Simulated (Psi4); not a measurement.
**Nuclear repulsion and electron count by hand**

System: H2O2Zn (SMILES [OH][Zn][OH]), singlet, geometry from GFN2-xTB (such geometries of metal compounds can be far from the true shape). Level: B3LYP/STO-3G (Psi4 1.11). Sums are taken with unrounded values, so a last digit can differ.

Coordinates (Å):

```
atom         x         y         z
----  --------  --------  --------
Zn1   -0.00044   0.16948   0.03107
O2     1.25323  -0.15773  -1.08184
H3     1.82660   0.51561  -1.44173
O4    -1.25144  -0.53748   0.95438
H5    -1.82783  -0.03846   1.52921
```

Problem. Work out the nuclear repulsion energy and the numbers of alpha and beta electrons.

Solution. In atomic units each pair adds Z_i Z_j / r_ij, with r in bohr (1 bohr = 0.529177 Å).
| pair | r (Å) | r (bohr) | Z_i Z_j | term (Eh) |
|---|---|---|---|---|
| Zn1-O2 | 1.7080 | 3.2277 | 240 | 74.3568 |
| Zn1-H3 | 2.3721 | 4.4827 | 30 | 6.6924 |
| Zn1-O4 | 1.7080 | 3.2277 | 240 | 74.3568 |
| Zn1-H5 | 2.3721 | 4.4827 | 30 | 6.6924 |
| O2-H3 | 0.9548 | 1.8043 | 8 | 4.4338 |
| O2-O4 | 3.2502 | 6.1420 | 64 | 10.4201 |
| O2-H5 | 4.0404 | 7.6352 | 8 | 1.0478 |
| H3-O4 | 4.0404 | 7.6352 | 8 | 1.0478 |
| H3-H5 | 4.7422 | 8.9614 | 1 | 0.1116 |
| O4-H5 | 0.9548 | 1.8043 | 8 | 4.4338 |
The sum is 183.5932 Eh; Psi4 gives 183.5933 Eh. The atomic numbers add up to 48, so at charge +0 there are 48 electrons; multiplicity 1 means 0 unpaired, so 24 alpha and 24 beta.
